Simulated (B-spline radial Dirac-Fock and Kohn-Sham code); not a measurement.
**Ionisation of each subshell: Cf³³⁺**

System: californium as Cf³³⁺, configuration [Kr] 4d10 4f14 5s2 5p3; nuclear rms radius 5.8435 fm (A = 251).

Model: relaxed Dirac-Fock hole states (ΔSCF) with Breit and QED corrections and a finite nucleus. Program: a radial atomic solver. No correlation. Energies are counted from the vacuum level. Subshells whose hole state is unreliable or did not converge are left out.

All terms are in eV, carry their sign (relaxation lowers the binding energy) and add up to the binding energy; ⟨r⟩ is the mean radius of the orbital in the initial state.

| subshell | −ε (Koopmans) | relaxation | Breit | self-energy | vacuum polarisation | binding energy | ⟨r⟩ (bohr) |
| --- | --- | --- | --- | --- | --- | --- | --- |
| K (1s) | 137008.7 | -93.38 | -600.12 | -443.78 | 122.10 | 135993.5 | 0.012 |
| L1 (2s) | 27249.8 | -49.53 | -77.40 | -75.96 | 20.39 | 27067.3 | 0.051 |
| L2 (2p1/2) | 26347.6 | -56.27 | -128.02 | -9.28 | 3.03 | 26157.1 | 0.041 |
| L3 (2p3/2) | 21073.5 | -48.44 | -64.80 | -7.11 | -0.58 | 20952.6 | 0.052 |
| M1 (3s) | 7843.9 | -22.60 | -16.18 | -17.92 | 4.84 | 7792.1 | 0.133 |
| M2 (3p1/2) | 7432.6 | -24.85 | -26.89 | -2.67 | 0.80 | 7379.0 | 0.125 |
| M3 (3p3/2) | 6182.1 | -20.53 | -12.90 | -1.96 | -0.18 | 6146.5 | 0.144 |
| M4 (3d3/2) | 5546.8 | -24.16 | -11.87 | 1.05 | -0.21 | 5511.6 | 0.124 |
| M5 (3d5/2) | 5304.2 | -22.95 | -8.03 | 0.45 | -0.19 | 5273.4 | 0.130 |
| N1 (4s) | 2819.3 | -5.67 | -4.31 | -4.96 | 1.35 | 2805.7 | 0.286 |
| N3 (4p3/2) | 2281.5 | -4.46 | -3.11 | -0.48 | -0.06 | 2273.3 | 0.319 |
| N4 (4d3/2) | 1980.4 | -4.89 | -2.55 | 0.32 | -0.07 | 1973.2 | 0.312 |
| N5 (4d5/2) | 1917.1 | -4.46 | -1.57 | 0.16 | -0.06 | 1911.1 | 0.322 |
| N6 (4f5/2) | 1524.3 | -5.41 | -0.67 | 0.30 | -0.05 | 1518.5 | 0.303 |
| N7 (4f7/2) | 1506.9 | -5.16 | -0.22 | 0.23 | -0.05 | 1501.7 | 0.308 |
| O1 (5s) | 1307.3 | -0.64 | -1.42 | -1.57 | 0.43 | 1304.1 | 0.552 |
| O2,3 (5p) | 1152.9 | -0.52 | -1.40 | -0.16 | 0.01 | 1150.8 | 0.614 |

For the deepest level, K (1s), the Breit terms make up -0.441 % of the binding energy, QED -0.237 % and orbital relaxation -0.069 %.

Spin-orbit splittings: 2p 5204.5 eV, 3p 1232.5 eV, 3d 238.1 eV, 4d 62.04 eV, 4f 16.80 eV.

Going to the tabulated ground configuration of the next ion removes an electron from O2,3 (5p), computed at 1150.8 eV. NIST lists 1120 ± 60 eV as the ionisation energy of this species (theoretical), -30.80 eV from the computed value, within the stated uncertainty.
